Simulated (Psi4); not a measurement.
Here is a job for Psi4.
```
memory 2 GB

molecule mol {
0 1
C    -0.023980   -0.009884    0.852919
C     0.014152   -0.642536   -0.506755
C     0.013921    0.654107   -0.491735
H     0.865702   -0.016920    1.474061
H    -0.947157   -0.016654    1.423095
H     0.028731   -1.565950   -1.030141
H     0.028167    1.589403   -0.993590
}

set {
  basis 6-311g**
  reference rks
}

energy('m06-2x')
print_variables()
```

**Question.** Estimate the nuclear repulsion energy that M06-2X/6-311G** (Psi4) returns for this input.

**Answer.** 64.1102 Eh

**Question.** What is the computed total energy (M06-2X/6-311G**)?

**Answer.** -116.595159 Ha

**Question.** Roughly what does it cost on one core?

**Answer.** about 15 core-seconds (a rough figure).
